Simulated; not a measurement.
The numbers below are computed, except where a source is named.
Q: The mean radii <r> (bohr) of the occupied orbitals of an atom or ion are listed with their occupations. Code: a radial shooting solver on a logarithmic mesh with Libxc functionals. Model: scalar-relativistic Kohn-Sham, TASK exchange with Perdew-Wang LDA correlation, spin-polarised, spherical densities, finite nucleus; meta-GGA in the generalised Kohn-Sham scheme; Fermi nuclear charge, rms radius of each element as measured or else 0.836 A^(1/3) + 0.57 fm.

orbital  occ.      <r>
1s up       1  0.01105
1s down     1  0.01105
2s up       1  0.04636
2s down     1  0.04636
2p up       3  0.04522
2p down     3  0.04522
3s up       1   0.1203
3s down     1   0.1203
3p up       3   0.1279
3p down     3   0.1279
3d up       5   0.1174
3d down     5   0.1174
4s up       1   0.2574
4s down     1   0.2574
4p up       3   0.2836
4p down     3   0.2836
4d up       5   0.2928
4d down     5   0.2928
4f up       7   0.2807
4f down     7   0.2806
5s up       1   0.5169
5s down     1   0.5170
5p up       3   0.5912
5p down     3   0.5911
5d up       5   0.6766
5d down     5   0.6754
6s up       1    1.098
6s down     1    1.087
6p up       3    1.341
6p down     1    1.321
5f up       7   0.8785
5f down     7   0.8651
6d up       1    1.826
7p up       2    2.952

Name the element and its charge. Open shells, if any, are filled with parallel spins first.

A: Z = 105, dubnium, charge +4: Db4+ in [Hg] 5f14 6p4 6d1 7p2. The 1s radius gives Z: for a bare nucleus <r> = (2 gamma + 1)/(2Z) with gamma = sqrt(1 - (Z/c)^2), 0.01088 bohr for Z = 105, and screening makes it slightly larger (0.01105 here). The occupations add up to 101, and the charge is Z minus that.

The run behind this needed 0.5 s (wall time) on one thread (processor not recorded).
